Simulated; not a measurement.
Reactions of `F[CH2][AlH][F]`.

Gas-phase electronic energies from the program, PBE0-D4/def2-TZVP geometries. CCSD(T)/CBS is the MP2 limit (def2-TZVPP, def2-QZVPP) plus CCSD(T) − MP2 in def2-TZVPP, frozen cores. This one scheme is used for every species. Functionals use def2-TZVPP. Elements past krypton have def2 core potentials. For Br, I outer-core shells are correlated without core-valence functions, which leaves a few kJ/mol of doubt a bond. Scalar relativity is left out up to krypton. Each species was taken in one conformer, which may not be the lowest.

```
                                                           reaction  CCSD(T)/CBS(def2) (kcal/mol)
`F[CH2][AlH][F]` + `C=C(O)[SiH3]` → `C=C([SiH3])[O][AlH][F]` + `CF`                             ?
  `F[CH2][AlH][F]` + `FC(F)(Br)I` → `F[CH2][AlH][I]` + `FC(F)(F)Br`                           0.5
                   `F[CH2][AlH][F]` + CH₃SH → `C[S][AlH][F]` + `CF`                         -33.1
                 `F[CH2][AlH][F]` + CH₃NH₂ → `C[NH][AlH][F]` + `CF`                         -29.8
                 `F[CH2][AlH][F]` + `N#CO` → `N#COCF` + `[F][AlH2]`                           6.8
                `F[CH2][AlH][F]` + `CNC` → `C[N](C)[AlH][F]` + `CF`                             ?
                     `F[CH2][AlH][F]` + HI → `F[CH2][AlH][I]` + H–F                             ?
                   `F[CH2][AlH][F]` + `NCF` → `FCNCF` + `[F][AlH2]`                           1.9
                 `F[CH2][AlH][F]` + CH₃OH → `CO[CH2][AlH][F]` + H–F                          -5.5
```

(1) Fill in the missing values. (Best estimate.)

Largest T1 diagnostic: 0.014, for `N#CO`.

## Answers

(1) Computed: `F[CH2][AlH][F]` + `C=C(O)[SiH3]` → `C=C([SiH3])[O][AlH][F]` + `CF`: -39.7 kcal/mol; `F[CH2][AlH][F]` + `CNC` → `C[N](C)[AlH][F]` + `CF`: -29.7 kcal/mol; `F[CH2][AlH][F]` + HI → `F[CH2][AlH][I]` + H–F: +5.8 kcal/mol.

Wall-clock times of runs on species here (2 to 12 atoms): PBE0-D4/def2-TZVPP single point (22 runs), 0.15 to 4.4 s each on 2 to 4 threads; CCSD(T)/def2-TZVPP single point (22 runs), 0.25 s to 5.6 min each on 2 to 4 threads, plus one NVIDIA H100 GPU for 2 of the runs; MP2/def2-QZVPP single point (12 runs), 4.9 to 33 s each on 2 to 4 threads; PBE0-D4/def2-TZVP vibrational analysis (18 runs), 1.2 s to 2.2 min each on 2 to 4 threads. They ran on various AMD EPYC, Arm Neoverse and Intel Xeon processors (where recorded). Some hosts and some GPUs were shared, so the times are rough. The program was a development build.
